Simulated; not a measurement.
Er XXV, 44 electrons, occupied as [Kr] 4d8.

Calculated with a radial shooting solver on a logarithmic mesh with Libxc functionals: scalar-relativistic Kohn-Sham, PBE, spin-polarised, spherical densities, finite nucleus; open shells are filled with parallel spins first (spin-orbit coupling, left out, can overturn this in heavy ions); Fermi nuclear charge, rms radius 5.2516 fm.

Energy parts (hartree):
part                       energy
total                 -12837.9075
kinetic                13937.9841
electron-nucleus      -30239.7418
Hartree                 3712.3205
exchange-correlation    -248.4703

Orbitals (lengths in bohr, moments of r in powers of bohr; r(max) is where P^2 peaks):
orbital,occ.,eigenvalue (hartree),r(max),<r>
1s up,1,-2135.558,0.01286,0.02037
1s down,1,-2135.557,0.01286,0.02037
2s up,1,-381.8977,0.07325,0.08649
2s down,1,-381.8377,0.07325,0.08649
2p up,3,-340.9849,0.05957,0.07674
2p down,3,-340.9370,0.05957,0.07674
3s up,1,-107.0498,0.2070,0.2247
3s down,1,-107.0216,0.2070,0.2246
3p up,3,-94.59846,0.2036,0.2236
3p down,3,-94.56676,0.2036,0.2236
3d up,5,-79.07999,0.1662,0.2028
3d down,5,-79.03066,0.1662,0.2028
4s up,1,-41.10948,0.4606,0.4797
4s down,1,-40.96491,0.4605,0.4799
4p up,3,-36.71924,0.4763,0.4981
4p down,3,-36.57686,0.4762,0.4984
4d up,5,-30.92003,0.4791,0.5100
4d down,3,-30.77930,0.4791,0.5105
5s up,0,-21.10111,0.8858,0.8833
5s down,0,-21.04009,0.8871,0.8848
5p up,0,-19.31098,0.9311,0.9260
5p down,0,-19.25479,0.9325,0.9277

The highest occupied level is 4d down at -837.55 eV. Summed over all electrons, <r^2> = 5.588 bohr^2, which gives a Langevin (diamagnetic) susceptibility term of -4.43 x 10^-6 cm^3/mol. Spin moment in Bohr magnetons: 2. The density falls to 0.001 e/bohr^3 at r = 1.36 bohr. The spin density at the nucleus is -7.519 e/bohr^3 (1s -0.771, 2s -8.304, 3s -0.535, 4s 2.091). The electron density at the nucleus is 9.197e+05 e/bohr^3 (large components only).

Run time: the run behind this took 0.23 s on one thread (processor not recorded).
